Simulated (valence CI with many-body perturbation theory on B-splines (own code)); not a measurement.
# Md⁶⁹⁺: calculated level list

Method: configuration interaction combined with many-body perturbation theory (CI+MBPT): four valence electrons over a frozen Dirac-Fock core [Ar] 3d10, a basis of 9 s, 9 p, 8 d, 6 f, 3 g, 1 h functions for each j, with the one-electron correlation potential Σ1, the two-electron term Σ2, the three-electron term Σ3, Breit, model QED; selected CI, second order for the rest, scaled by the run's own slope (own B-spline code, finite nucleus).

The last digits are not significant, and no measured levels were compared; by estimate large intervals hold to a few tenths of a per cent, small ones and those within an open d or f shell to about a per cent.

Levels 1 to 33 of 33, with energies above the lowest level, (4s^2 4p1/2^2) J=0. "Leading %" is the weight of the configuration and term that name the level; weights of strongly mixed levels are sums over their largest components and can fall short, so below about 35 % the name and the second component can differ from the true leading terms, or belong to a minority configuration. In the jj column 3d3/2^4 stands for four electrons in 3d with j = 3/2. Lifetimes count E1, E2, E3, M1 and M2 decay at the calculated energies, and are blank where another channel may lead or the interval is too uncertain; long ones can be off by a factor of two.

```csv
No.,Configuration,Term,J,E (Ry),Leading %,g,Second component,Lifetime,Leading jj
1,4s2 4p2,3P,0,0.00,68,,32 % 4s2 4p2 1S,,4s^2 4p1/2^2 (100 %)
2,4s2 4p2,3P,1,37.96,100,1.491,,1.26 ns,4s^2 4p1/2 4p3/2 (100 %)
3,4s2 4p2,1D,2,38.43,66,1.158,34 % 4s2 4p2 3P,8.31 ns,4s^2 4p1/2 4p3/2 (100 %)
4,4s 4p3,3P°,2,50.88,48,1.507,25 % 4s 4p3 5S°,14.0 ps,4s 4p1/2^2 4p3/2 (99 %)
5,4s 4p3,3D°,1,52.49,30,1.114,29 % 4s 4p3 1P°,172 fs,4s 4p1/2^2 4p3/2 (94 %)
6,4s2 4p 4d,3F°,2,56.47,75,0.752,20 % 4s2 4p 4d 1D°,18.6 ps,4s^2 4p1/2 4d3/2 (100 %)
7,4s2 4p 4d,3D°,1,58.71,48,0.842,30 % 4s2 4p 4d 1P°,50.3 fs,4s^2 4p1/2 4d3/2 (94 %)
8,4s2 4p 4d,3P°,2,65.11,47,1.282,34 % 4s2 4p 4d 3D°,694 fs,4s^2 4p1/2 4d5/2 (99 %)
9,4s2 4p 4d,3F°,3,65.25,48,1.103,30 % 4s2 4p 4d 1F°,877 fs,4s^2 4p1/2 4d5/2 (99 %)
10,4s 4p2 4d,3D,1,69.53,47,0.466,35 % 4s 4p2 4d 5F,6.41 ps,4s 4p1/2^2 4d3/2 (100 %)
11,4s 4p2 4d,3D,2,70.01,30,1.111,16 % 4s 4p2 4d 5F,6.34 ps,4s 4p1/2^2 4d3/2 (99 %)
12,4s2 4p2,3P,2,76.76,65,1.318,34 % 4s2 4p2 1D,294 ps,4s^2 4p3/2^2 (99 %)
13,4s2 4p2,1S,0,77.81,67,,32 % 4s2 4p2 3P,282 ps,4s^2 4p3/2^2 (99 %)
14,4s 4p2 4d,3D,3,77.87,38,1.332,17 % 4s 4p2 4d 5D,855 fs,4s 4p1/2^2 4d5/2 (98 %)
15,4s 4p2 4d,3F,2,78.80,26,1.037,22 % 4s 4p2 4d 1D,790 fs,4s 4p1/2^2 4d5/2 (98 %)
16,4s2 4p 4f,3G,3,84.81,73,0.814,19 % 4s2 4p 4f 1F,1.08 ps,4s^2 4p1/2 4f5/2 (100 %)
17,4s2 4p 4f,3F,2,85.57,46,0.877,32 % 4s2 4p 4f 1D,1.12 ps,4s^2 4p1/2 4f5/2 (99 %)
18,4s2 4p 4f,3D,3,87.63,53,1.194,30 % 4s2 4p 4f 3F,1.61 ps,4s^2 4p1/2 4f7/2 (98 %)
19,4s2 4p 4f,3G,4,87.67,42,1.075,32 % 4s2 4p 4f 1G,2.08 ps,4s^2 4p1/2 4f7/2 (100 %)
20,4s 4p3,3D°,2,88.24,49,1.551,48 % 4s 4p3 5S°,419 fs,4s 4p1/2 4p3/2^2 (98 %)
21,4s 4p3,3D°,3,89.31,98,1.318,,506 fs,4s 4p1/2 4p3/2^2 (98 %)
22,4s 4p3,3P°,0,89.93,95,,5 % 4s2 4p 4d 3P°,230 fs,4s 4p1/2 4p3/2^2 (95 %)
23,4s 4p3,3P°,1,90.88,40,1.302,21 % 4s 4p3 3S°,131 fs,4s 4p1/2 4p3/2^2 (95 %)
24,4s 4p3,1D°,2,90.97,70,1.084,14 % 4s 4p3 3D°,97.7 fs,4s 4p1/2 4p3/2^2 (92 %)
25,4s 4p3,3S°,1,91.17,33,1.333,27 % 4s 4p3 3P°,76.8 fs,4s 4p1/2 4p3/2^2 (99 %)
26,4s2 4p 4d,3D°,2,96.32,49,1.050,20 % 4s2 4p 4d 1D°,56.8 fs,4s^2 4p3/2 4d3/2 (91 %)
27,4s2 4p 4d,3F°,3,96.47,50,1.072,37 % 4s2 4p 4d 1F°,86.2 fs,4s^2 4p3/2 4d3/2 (98 %)
28,4s2 4p 4d,3P°,0,96.54,95,,5 % 4s 4p3 3P°,70.8 fs,4s^2 4p3/2 4d3/2 (95 %)
29,4s2 4p 4d,3P°,1,96.55,53,1.089,37 % 4s2 4p 4d 3D°,67.0 fs,4s^2 4p3/2 4d3/2 (95 %)
30,4s 4p2 4f,3F°,2,97.97,45,0.645,32 % 4s 4p2 4f 5G°,763 fs,4s 4p1/2^2 4f5/2 (99 %)
31,4s 4p2 4f,3F°,3,98.14,30,1.054,14 % 4s 4p2 4f 3G°,998 fs,4s 4p1/2^2 4f5/2 (98 %)
32,4s 4p2 4f,3F°,4,100.52,39,1.248,18 % 4s 4p2 4f 5D°,1.83 ps,4s 4p1/2^2 4f7/2 (100 %)
33,4s 4p2 4f,3F°,3,100.96,25,1.011,23 % 4s 4p2 4f 3G°,1.61 ps,4s 4p1/2^2 4f7/2 (98 %)
```

The ionisation energy to 4s2 4p 2P°_1/2 of the next ion comes out as 5585.3 eV (NIST: 5580 ± 50 eV (theoretical)). All 33 levels together are meant to be complete up to 102.07 Ry.

Run time: the calculation behind this took 41 s on one thread of Arm Neoverse V2. The host was shared, so the time is rough.
